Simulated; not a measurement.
Values are calculated unless marked as measured or tabulated.
Pm I, 61 electrons, occupied as [Xe] 4f5 6s2. Code: a radial shooting solver on a logarithmic mesh with Libxc functionals. Model: scalar-relativistic Kohn-Sham, BP86, spin-polarised, spherical densities, point nucleus; open shells are filled with parallel spins first (spin-orbit coupling, left out, can overturn this in heavy ions).

Local quantities along the radius. ELF = 1/(1 + alpha^2) is the electron localisation function; alpha = (tau - tau_W)/tau_unif compares the Pauli kinetic energy density with that of the uniform gas (summed over spins). tau is taken from the large components.

r (bohr),ELF,alpha
0.001307,0.999,0.02432
0.001533,0.999,0.02490
0.001785,0.999,0.02570
0.002078,0.999,0.02679
0.002439,0.999,0.02833
0.002839,0.999,0.03026
0.003332,0.999,0.03293
0.003879,0.999,0.03628
0.004516,0.998,0.04070
0.005299,0.998,0.04695
0.006169,0.997,0.05506
0.007239,0.996,0.06699
0.008428,0.993,0.08321
0.009811,0.989,0.1068
0.01151,0.980,0.1445
0.0134,0.961,0.2002
0.01573,0.921,0.2937
0.01831,0.840,0.4359
0.02132,0.701,0.6536
0.02502,0.515,0.9701
0.02912,0.378,1.284
0.03418,0.324,1.443
0.03979,0.366,1.316
0.04632,0.484,1.032
0.05436,0.632,0.7626
0.06328,0.724,0.6171
0.07426,0.743,0.5880
0.08645,0.676,0.6920
0.1006,0.522,0.9561
0.1181,0.365,1.319
0.1375,0.345,1.377
0.1601,0.472,1.058
0.1878,0.655,0.7261
0.2187,0.745,0.5847
0.2566,0.715,0.6306
0.2987,0.511,0.9784
0.3478,0.252,1.723
0.4081,0.251,1.730
0.4751,0.511,0.9789
0.5575,0.716,0.6305
0.6491,0.728,0.6107
0.7556,0.617,0.7873
0.8867,0.417,1.183
1.032,0.310,1.492
1.211,0.382,1.273
1.41,0.550,0.9052
1.642,0.641,0.7484
1.927,0.584,0.8439
2.243,0.386,1.262
2.632,0.174,2.178
3.064,0.118,2.737
3.567,0.213,1.921
4.186,0.574,0.8612
4.873,0.875,0.3782
5.719,0.965,0.1916
6.658,0.981,0.1374
7.751,0.981,0.1392
9.096,0.963,0.1968
10.59,0.887,0.3568
12.43,0.571,0.8675

On this mesh the ELF has minima near r = 0.034, 0.14, 0.41, 1.0, 3.1 bohr, which separate the shells, and maxima near 0.074 (0.74), 0.22 (0.75), 0.65 (0.73), 1.6 (0.64), 6.7 (0.98).

Time and hardware: the calculation behind this needed 0.39 s (wall time) on one thread (processor not recorded).
